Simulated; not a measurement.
Values are calculated unless marked as measured or tabulated.
Species: Xe XXVII. Configuration: [Ar] 3d10 (the NIST ground configuration). Code: a radial shooting solver on a logarithmic mesh with Libxc functionals. Model: scalar-relativistic Kohn-Sham, PBE, spin-polarised, spherical densities, finite nucleus; Fermi nuclear charge, rms radius 4.7859 fm.

Normalised radial functions P(r) = r R(r), r in bohr:

r              3p
0.002501   0.0152
0.003129   0.0225
0.003914   0.0333
0.004858   0.0484
0.006078   0.0711
0.007604   0.1038
0.009437   0.1484
0.01181    0.2126
0.01477    0.3002
0.01833    0.4109
0.02293    0.5550
0.02869    0.7252
0.03561    0.9007
0.04455    1.0647
0.05574    1.1601
0.06917    1.1225
0.08654    0.8793
0.1074     0.4082
0.1344    -0.2967
0.1681    -1.0874
0.2086    -1.7200
0.261     -2.0196
0.3266    -1.8594
0.4053    -1.3725
0.5071    -0.7764
0.6344    -0.3245
0.7873    -0.0986
0.985     -0.0183

3p: eigenvalue -1716.8 eV, 1 radial node at r = 0.123 bohr, <r> = 0.298 bohr, 90 % of the charge inside 0.445 bohr.

Time and hardware: the calculation behind this took 0.12 s (wall time) on one thread (processor not recorded).
